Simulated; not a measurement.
Results at the PBE0-D4/def2-TZVP geometry: LUMO energy (PBE/def2-TZVPP) -0.80 eV; LUMO energy (ωB97M-V/def2-TZVPP) 2.02 eV; HOMO energy (ωB97M-V/def2-TZVPP) -9.75 eV.

Each molecule was computed in one conformer, which needn't be the lowest.

Task: Which molecule gave them?
A. `C[Si](N)(S)Cl`
B. `NB1BC1`
C. `CN[SiH](S)Cl`
D. `CC1(F)C=C1[SiH3]`

Result: C. The others give `NB1BC1`: -1.83, 1.16, -8.93; `CC1(F)C=C1[SiH3]`: -1.86, 1.25, -10.08; `C[Si](N)(S)Cl`: -0.36, 2.02, -9.74.

Wall time of a run on species here: PBE0-D4/def2-TZVP vibrational analysis, 94 s. It ran on 2 threads of Arm Neoverse V1. Shared host; development build.
